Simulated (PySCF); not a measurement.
**Magnetisability: `F[P+]([Ga-]([CH3])([CH3])[CH3])(F)F`, C3H9F3GaP**

Molfile (atoms numbered from 1):
```
C3H9F3GaP
     RDKit          3D

 17 16  0  0  0  0  0  0  0  0999 V2000
    0.5394   -0.9108   -1.7304 C   0  0  0  0  0  0  0  0  0  0  0  0
   -0.3438   -0.5483    0.0870 Ga  0  0  0  0  0  4  0  0  0  0  0  0
   -1.7856    0.8952    0.3213 C   0  0  0  0  0  0  0  0  0  0  0  0
   -0.0210   -1.8487    1.6266 C   0  0  0  0  0  0  0  0  0  0  0  0
    0.8829    1.8546   -0.6408 P   0  0  0  0  0  0  0  0  0  0  0  0
    2.3683    2.0551   -1.1772 F   0  0  0  0  0  0  0  0  0  0  0  0
    1.4101    1.0396    0.6505 F   0  0  0  0  0  0  0  0  0  0  0  0
    0.8724    3.2235    0.1724 F   0  0  0  0  0  0  0  0  0  0  0  0
    0.4743   -1.9706   -1.9934 H   0  0  0  0  0  0  0  0  0  0  0  0
    0.0883   -0.3483   -2.5529 H   0  0  0  0  0  0  0  0  0  0  0  0
    1.6081   -0.6675   -1.7073 H   0  0  0  0  0  0  0  0  0  0  0  0
   -2.6453    0.5045    0.8730 H   0  0  0  0  0  0  0  0  0  0  0  0
   -2.1634    1.2775   -0.6317 H   0  0  0  0  0  0  0  0  0  0  0  0
   -1.4159    1.7509    0.8974 H   0  0  0  0  0  0  0  0  0  0  0  0
    0.8217   -2.5166    1.4234 H   0  0  0  0  0  0  0  0  0  0  0  0
   -0.8976   -2.4736    1.8220 H   0  0  0  0  0  0  0  0  0  0  0  0
    0.1999   -1.3048    2.5503 H   0  0  0  0  0  0  0  0  0  0  0  0
  1  2  1  0
  2  3  1  0
  2  4  1  0
  2  5  1  0
  5  6  1  0
  5  7  1  0
  5  8  1  0
  1  9  1  0
  1 10  1  0
  1 11  1  0
  3 12  1  0
  3 13  1  0
  3 14  1  0
  4 15  1  0
  4 16  1  0
  4 17  1  0
M  CHG  2   2  -1   5   1
M  END
```

Method used: PySCF, GIAO B3LYP/pcSseg-1 magnetisability, rotational g tensor and spin-rotation constants, non-relativistic, gas phase. Geometry: GFN2-xTB.

The calculation is non-relativistic, which matters for the atoms heavier than Zn.

(1) What are the magnetisability and the molar susceptibility?

(2) Split it along the inertial axes a, b, c into diamagnetic and paramagnetic parts about the centre of mass, with the quadrupole moment.

(3) And the rotational g tensor?

Answers

(1) Isotropic -1638 × 10⁻³⁰ J/T², or -98.6 × 10⁻⁶ cm³/mol; principal values -1731, -1601, -1580 × 10⁻³⁰ J/T², anisotropy 142 × 10⁻³⁰ J/T² (root of half the summed squared differences of the principal values). The susceptibility is in cgs units.

(2) 
| axis | χ (10⁻⁶ cm³/mol) | diamagnetic (10⁻⁶ cm³/mol) | paramagnetic (10⁻⁶ cm³/mol) | summed x² of all electrons (Å²) | quadrupole Θ (D Å) |
| --- | --- | --- | --- | --- | --- |
| a | -100.7 | -765.9 | 665.3 | 295.1 | -1.07 |
| b | -95.2 | -1562.0 | 1466.8 | 107.5 | -0.79 |
| c | -100.0 | -1708.1 | 1608.2 | 73.0 | +1.86 |

Anisotropies 2χaa − χbb − χcc = -6.2 and 2χbb − χaa − χcc = +10.2 × 10⁻⁶ cm³/mol. Θ is traceless in Buckingham's convention.

(3) 
| axis | rotational constant (GHz) | g | nuclear part | electronic part |
| --- | --- | --- | --- | --- |
| a | 1.9521 | -0.0173 | 0.5928 | -0.6101 |
| b | 0.7695 | -0.0089 | 0.5214 | -0.5303 |
| c | 0.7056 | -0.0071 | 0.5260 | -0.5331 |

Asymmetric top; isotopes 12C, 19F, 69Ga, 1H, 31P; no vibrational averaging.

Time and hardware: the PySCF run behind this (17 atoms in its input) took 67 s of wall time on one thread of Arm Neoverse V1, with a peak memory of 0.96 GiB. The host was shared with other jobs, which can slow a run.
